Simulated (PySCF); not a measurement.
Values are calculated unless marked as measured or tabulated.
**C2H9GeOSi**

C2H9GeOSi is a small molecule (built as: Ge site whose three back bonds go to CH2SiH3, OH, H; end group CH2), neutral, doublet. The structure, one conformer, was relaxed in the gas phase by PBE0-D3(BJ)/def2-SVP. No frequency run checks that it is a minimum.

SMILES: [CH2][GeH]([OH])[CH2][SiH3]

```tsv
atom	x (Å)	y (Å)	z (Å)
Ge1	0.148	0.434	-0.955
C2	0.439	-0.490	0.750
Si3	-0.995	-1.576	1.286
O4	-1.294	1.480	-0.831
C5	1.565	1.653	-1.353
H6	-0.062	-0.621	-2.069
H7	1.351	-1.104	0.659
H8	0.632	0.279	1.515
H9	-2.265	-0.780	1.301
H10	-0.790	-2.148	2.653
H11	-1.181	-2.703	0.320
H12	-2.094	0.992	-0.612
H13	2.598	1.329	-1.513
H14	1.366	2.725	-1.447
```

EPR values by unrestricted B3LYP, IGLO-III on C O Si, def2-TZVP-core on Ge, pcH-1 on H (-core: s and p functions uncontracted, three tight s functions added).

(1) Predict g and the largest hyperfine couplings. Where does the spin sit?

(2) How do the isotropic couplings move with BHandHLYP?

Results:

(1) g = 2.0007, 2.0026, 2.0031. The spin sits on C5 (108 %, bonded to 1 Ge + 2 H) by Mulliken populations.
| atom | isotope | isotropic (MHz) | dipolar, principal values (MHz) |
| --- | --- | --- | --- |
| C5 | 13C | 84.0 | -76.8, -75.7, 152.5 |
| H14 | 1H | -59.9 | -37.1, -0.8, 37.9 |
| H13 | 1H | -59.5 | -37.2, -0.8, 38.0 |
| H6 | 1H | 48.6 | -2.7, -2.3, 5.0 |
| C2 | 13C | 23.2 | -2.8, -2.6, 5.4 |
| Ge1 | 73Ge | 23.5 | -0.9, -0.6, 1.5 |

(2) C5 84.0 to 107.3 MHz, H14 -59.9 to -69.6 MHz, H13 -59.5 to -68.9 MHz, H6 48.6 to 43.6 MHz.

Hyperfine couplings lack scalar relativity, which matters from Cu on.

The 2 runs behind this took 6.5 min in all, one thread each of Arm Neoverse V1 on a shared host, launched as `OMP_NUM_THREADS=1 python cluster_run.py task.json out`.
